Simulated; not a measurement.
```yaml
crystal:
  periodic: [false, false, false]
  atoms:
    - {symbol: C, position_ang: [-1.618774, 0.229348, 0.241961]}
    - {symbol: Ti, position_ang: [0.218683, 0.553523, -0.568938]}
    - {symbol: C, position_ang: [1.411668, -0.814770, 0.349459]}
    - {symbol: Cl, position_ang: [0.125852, 0.064118, -2.704522]}
    - {symbol: Cl, position_ang: [0.888155, 2.557280, 0.019019]}
    - {symbol: H, position_ang: [-1.568476, 0.388592, 1.323589]}
    - {symbol: H, position_ang: [-2.334262, 0.930249, -0.199382]}
    - {symbol: H, position_ang: [-1.931046, -0.797485, 0.027693]}
    - {symbol: H, position_ang: [2.432851, -0.713030, -0.031074]}
    - {symbol: H, position_ang: [1.402474, -0.634155, 1.428854]}
    - {symbol: H, position_ang: [1.038175, -1.820669, 0.133841]}
basis:
  gaussian: {orbitals: ANO-RCC-VTZP, final_grid: {core_spheres: 8, valence_spheres: 7, degree: 23}}
hamiltonian: {xc: {name: HF}}
correlation: {method: mp2, frozen_orbitals: {C: 0}}
```

```sh
$ dft run in.yaml --threads 4 --pin off --events-out ev --progress --plain --max-ram 11315MiB
```

Task: How does the program answer? (An estimate is asked.)

Result: The calculation gave: The program refused the input.
```
Functional definition: HF
Error: "frozen_orbitals" has no count for Ti
```
